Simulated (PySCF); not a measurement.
Al2Br2H4, neutral, multiplicity 1.

```xyz
8

Al     1.7086     0.0000     0.0128
Al    -1.7086     0.0000     0.0128
Br     0.0000     1.7878    -0.0059
H      2.4175     0.0000    -1.3962
H      2.3856     0.0000     1.4374
Br     0.0000    -1.7878    -0.0059
H     -2.4175     0.0000    -1.3962
H     -2.3856     0.0000     1.4374
```

Geometry: PBE0-D3(BJ)/def2-SVP. The isomer is the one that the SMILES or the coordinates give; other isomers of the formula were not compared.

Calculation: PySCF with PBE0/pcSseg-1. Non-relativistic, no solvent.

Problem. Give the absolute GIAO shielding of each atom: isotropic value and principal components (ppm). (Estimate from the structure and the level; the computed values follow.)

Solution. 
| atom | σ(iso) | σ11 | σ22 | σ33 | span |
|---|---|---|---|---|---|
| Al1 | 408.7 | 351.7 | 373.5 | 500.8 | 149.1 |
| Al2 | 408.7 | 351.7 | 373.5 | 500.8 | 149.1 |
| Br3 | 2677.7 | 2444.1 | 2764.9 | 2824.1 | 380.0 |
| H4 | 26.3 | 22.7 | 23.9 | 32.2 | 9.4 |
| H5 | 26.3 | 22.7 | 23.9 | 32.1 | 9.4 |
| Br6 | 2677.7 | 2444.1 | 2764.9 | 2824.1 | 380.0 |
| H7 | 26.3 | 22.7 | 23.9 | 32.2 | 9.4 |
| H8 | 26.3 | 22.7 | 23.9 | 32.1 | 9.4 |
